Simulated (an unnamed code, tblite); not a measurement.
Spin states of SiC₃ (the lowest singlet isomer of a short search), each relaxed with PBE-D4/def2-TZVP in the unnamed code. Electronic energies in the gas phase.

The xTB rows come from tblite. B3LYP takes the VWN-RPA correlation. Correlated methods freeze 8 core orbitals. In CCSD on the charge 0 quintet the largest single amplitude is 0.15, so its Hartree–Fock determinant may place the open shell otherwise than the density functionals do. The structure comes from a short search, and lower isomers may exist.

Singlet geometry (C2v within 0.1 Å):

Cartesian coordinates in Å:
```
Si -0.083 -1.252 0.964
C -0.209 -0.334 -0.641
C 0.221 0.516 0.500
C 0.071 1.070 -0.824
```

Triplet geometry (C2v within 0.1 Å):

```xyz
4

Si    1.414   -0.730    0.258
C     0.219    0.730   -0.110
C    -0.493   -0.589    0.060
C    -1.141    0.589   -0.208
```

Quintet geometry (Cs within 0.1 Å):

```xyz
4

Si   -0.202   -1.467    0.049
C    -0.814    0.269    0.202
C     0.880    0.028   -0.017
C     0.136    1.169   -0.234
```

⟨S²⟩: triplet 2.02 at PBE0-D4/def2-TZVP (pure 2.00), quintet 6.03 at PBE0-D4/def2-TZVP (pure 6.00).

Run but left out: HF/def2-TZVP, HF/def2-TZVPP (singlet: restricted singlet, unstable towards broken spin symmetry); MP2/def2-TZVP, MP2/def2-TZVPP (quintet: a determinant that CCSD turns far, T1 0.053).

Only these spin states were relaxed.

(1) Estimate which spin state lies lowest at each of these levels, and by how much: GFN1-xTB; GFN2-xTB; PBE-D4/def2-TZVP; r2SCAN-D4/def2-TZVP; r2SCANh-D4/def2-TZVP; B3LYP-D4/def2-TZVP; PBE0-D4/def2-TZVP; r2SCAN0-D4/def2-TZVP; BHLYP-D4/def2-TZVP; RPA@PBE/def2-TZVP; CCSD/def2-TZVPP; CCSD(T)/def2-TZVPP.

Answers

(1) 
```
               level  triplet − singlet (kJ/mol)  quintet − singlet (kJ/mol)  lowest of these                                                                                                 remarks
            GFN1-xTB                       181.6                       448.2          singlet                                                                                                       –
            GFN2-xTB                       150.5                       419.6          singlet                                                                                                       –
    PBE-D4/def2-TZVP                        60.3                       339.0          singlet                                                                                                       –
 r2SCAN-D4/def2-TZVP                        51.3                       317.1          singlet                                                                                                       –
r2SCANh-D4/def2-TZVP                        53.6                       322.1          singlet                                                                                                       –
  B3LYP-D4/def2-TZVP                        77.8                       374.1          singlet                                                                                                       –
   PBE0-D4/def2-TZVP                        68.1                       352.8          singlet                                                                                                       –
r2SCAN0-D4/def2-TZVP                        56.4                       329.0          singlet                                                                                                       –
  BHLYP-D4/def2-TZVP                        84.3                       388.1          singlet                                                                                                       –
   RPA@PBE/def2-TZVP                        96.7                       389.4          singlet                                                                                                       –
     CCSD/def2-TZVPP                        96.8                       393.3          singlet  large T1 (0.053) (quintet), restricted SCF unstable (singlet), spin-contaminated (⟨S²⟩ 6.13) (quintet)
  CCSD(T)/def2-TZVPP                        97.1                       388.0          singlet  large T1 (0.053) (quintet), restricted SCF unstable (singlet), spin-contaminated (⟨S²⟩ 6.13) (quintet)
```

Change of the quintet − singlet gap on mixing in exact exchange, in kJ/mol: PBE to PBE0 (25 % exact exchange) 13.8; r2SCAN to r2SCANh (10 % exact exchange) 4.9; r2SCAN to r2SCAN0 (25 % exact exchange) 11.8. The xTB methods have no term that favours high spin, so they put low spin too low.

Run times (inputs of 4 atoms) on Arm Neoverse V2, for example: PBE0-D4/def2-TZVP single point in the unnamed code (3 runs), 0.7 to 1.4 s each on 4 threads; BHLYP-D4/def2-TZVP single point in the unnamed code (3 runs), 0.75 to 1.5 s each on 4 threads; r2SCAN-D4/def2-TZVP single point in the unnamed code (3 runs), 1.1 to 2.8 s each on 4 threads; r2SCANh-D4/def2-TZVP single point in the unnamed code (3 runs), 1.3 to 3.1 s each on 4 threads; CCSD(T)/def2-TZVPP single point in the unnamed code (3 runs), 2.2 to 8 s each on 4 threads. The hosts were shared, so the times are rough. The unnamed code was a development build.
